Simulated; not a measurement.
The numbers below are computed, except where a source is named.
The radium ion Ra81+, configuration [He] 2s2 2p3.

Code: a radial shooting solver on a logarithmic mesh with Libxc functionals. Model: non-relativistic Kohn-Sham, LDA (Slater exchange, Perdew-Wang correlation), spin-unpolarised, spherical densities, point nucleus; relativity is left out, which matters for an element this heavy.

Energy parts (eV):
total: -331788.61
kinetic: 331766.32
electron-nucleus: -674051.65
Hartree: 13156.11
exchange-correlation: -2659.39

Orbitals (lengths in bohr, moments of r in powers of bohr; <r^-3> diverges for s and p1/2; r(max) is where P^2 peaks):
orbital  occ.  eigenvalue (eV)  <r^-3>      <r^2>   r(max)      <r>
1s          2        -100639.8       -  0.0003935  0.01141  0.01717
2s          2        -23830.40       -   0.005743  0.06084  0.07013
2p          3        -23523.74   26020   0.004177  0.04691  0.05892

The highest occupied level is 2p at -23524 eV. For comparison, the ionisation energy in NIST's Atomic Spectra Database is 24160 eV (theoretical). In exact Kohn-Sham theory the highest level is minus the ionisation energy, but local and semilocal functionals leave it too shallow, through self-interaction and a potential that decays too fast; potentials with the right tail come closer.

Beside tabulated values, note that spin-unpolarised runs miss the spin-polarisation part of the exchange energy of open shells.

Timing: the run behind this took 0.03 s of wall time on one thread (processor not recorded).
